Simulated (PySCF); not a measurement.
## The third ionisation energy along the noble gases

Calculated with PySCF 2.14 from differences of total energies of unrestricted determinants, without spin-orbit coupling. Values in eV. The last column holds reference values (NIST; (s) semi-empirical, (t) theoretical, else measured). Unmarked ones compare directly (S terms, centres of terms, or small fine structure); those marked * lie between the lowest fine-structure levels and include a spin-orbit shift.

| element | configurations | UHF | SCS-MP2 (valence) | CCSD (valence) | MP2 (valence and next inner shell) | SCS-MP2 (valence and next inner shell) | PBE | reference |
| --- | --- | --- | --- | --- | --- | --- | --- | --- |
| Ne (def2-QZVPPD, non-relativistic) | [He] 2s2 2p4 → [He] 2s2 2p3 | 61.845 | 63.288 | 63.196 | 63.179 | 63.296 | 63.892 | 63.423 * |
| Ar (def2-QZVPPD, non-relativistic) | [Ne] 3s2 3p4 → [Ne] 3s2 3p3 | 39.393 | 40.441 | 40.452 | 40.352 | 40.456 | 40.720 | 40.735 ± 0.012 (s) * |
| Kr (def2-QZVPPD, non-relativistic) | [Ar] 3d10 4s2 4p4 → [Ar] 3d10 4s2 4p3 | 34.285 | 35.212 | 35.247 | 35.259 | 35.312 | 35.484 | 35.838 ± 0.02 * |
| Xe (def2-QZVPPD with the def2 core potential (28 electrons), ECP) | [Kr] 4d10 5s2 5p4 → [Kr] 4d10 5s2 5p3 | 29.377 | 30.231 | 30.289 | 30.314 | 30.353 | 30.484 | 31.05 ± 0.04 (s) * |
| Rn (def2-QZVPPD with the def2 core potential (60 electrons), ECP) | [Xe] 4f14 5d10 6s2 6p4 → [Xe] 4f14 5d10 6s2 6p3 | 27.532 | 28.362 | 28.414 | 28.513 | 28.523 | 28.673 | 29.4 ± 1 (s) * |

For Rn a determinant mixes LS terms or the coupling is close to jj, so these rows are model values.

"Valence" correlates the outer s and p shells and, in groups 3 to 12 and the f block, the outer d or f shell, open or full, or the next shell where the ion has no valence electron left; the wider scheme adds the next inner shell.
